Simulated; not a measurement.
Pa I, configuration [Rn] 5f2 6d1 7s2.

Method: Dirac Kohn-Sham, BLYP, spin-unpolarised, spherical densities, finite nucleus; open shells are shared between the two j in proportion to 2j + 1; Fermi nuclear charge, rms radius 5.6995 fm; computed with a radial shooting solver on a logarithmic mesh with Libxc functionals.

Energy parts (hartree):
total: -27287.6640
kinetic: 33183.0581
electron-nucleus: -70203.6467
Hartree: 10203.0701
exchange-correlation: -470.1455

Orbitals (lengths in bohr, moments of r in powers of bohr; <r^-3> diverges for s and p1/2):
| orbital | occ. | eigenvalue (hartree) | <r> | <r^4> | <r^-3> | <r^2> |
|---|---|---|---|---|---|---|
| 1s1/2 | 2 | -4139.370 | 0.01388 | 2.080e-07 | - | 0.0002703 |
| 2s1/2 | 2 | -769.9242 | 0.05750 | 0.00002838 | - | 0.003988 |
| 2p1/2 | 2 | -742.8976 | 0.04660 | 0.00001625 | - | 0.002751 |
| 2p3/2 | 4 | -609.6497 | 0.05669 | 0.00003016 | 33960 | 0.003917 |
| 3s1/2 | 2 | -193.5812 | 0.1496 | 0.001010 | - | 0.02579 |
| 3p1/2 | 2 | -181.1306 | 0.1406 | 0.0008570 | - | 0.02317 |
| 3p3/2 | 4 | -150.5227 | 0.1588 | 0.001345 | 8383 | 0.02931 |
| 3d3/2 | 4 | -130.4431 | 0.1370 | 0.0008544 | 1490 | 0.02203 |
| 3d5/2 | 6 | -124.1948 | 0.1424 | 0.0009728 | 1154 | 0.02367 |
| 4s1/2 | 2 | -48.92099 | 0.3258 | 0.02066 | - | 0.1200 |
| 4p1/2 | 2 | -43.29964 | 0.3242 | 0.02108 | - | 0.1198 |
| 4p3/2 | 4 | -35.36510 | 0.3605 | 0.03184 | 2196 | 0.1477 |
| 4d3/2 | 4 | -26.31228 | 0.3579 | 0.03372 | 364.9 | 0.1477 |
| 4d5/2 | 6 | -24.84830 | 0.3689 | 0.03783 | 275.1 | 0.1566 |
| 4f5/2 | 6 | -12.96133 | 0.3597 | 0.04150 | 67.25 | 0.1518 |
| 4f7/2 | 8 | -12.58399 | 0.3652 | 0.04390 | 63.03 | 0.1563 |
| 5s1/2 | 2 | -10.75375 | 0.6829 | 0.3820 | - | 0.5215 |
| 5p1/2 | 2 | -8.58752 | 0.7115 | 0.4626 | - | 0.5686 |
| 5p3/2 | 4 | -6.73902 | 0.7909 | 0.7063 | 509.4 | 0.7022 |
| 5d3/2 | 4 | -3.55707 | 0.8915 | 1.238 | 69.15 | 0.9032 |
| 5d5/2 | 6 | -3.28458 | 0.9201 | 1.407 | 51.41 | 0.9620 |
| 5f5/2 | 0.857143 | -0.08915 | 1.595 | 30.42 | 4.874 | 3.284 |
| 5f7/2 | 1.14286 | -0.06361 | 1.665 | 40.66 | 4.381 | 3.639 |
| 6s1/2 | 2 | -1.65980 | 1.513 | 9.404 | - | 2.557 |
| 6p1/2 | 2 | -1.04012 | 1.697 | 15.65 | - | 3.239 |
| 6p3/2 | 4 | -0.73996 | 1.938 | 27.17 | 79.23 | 4.236 |
| 6d3/2 | 0.4 | -0.09156 | 3.234 | 312.8 | 4.491 | 12.54 |
| 6d5/2 | 0.6 | -0.07472 | 3.459 | 423.6 | 3.064 | 14.44 |
| 7s1/2 | 2 | -0.14761 | 4.150 | 594.1 | - | 19.51 |

The highest occupied level is 5f7/2 at -1.731 eV. The electron density at the nucleus is 5.725e+06 e/bohr^3.

Time and hardware: the run behind this took 0.22 s on one thread (processor not recorded).
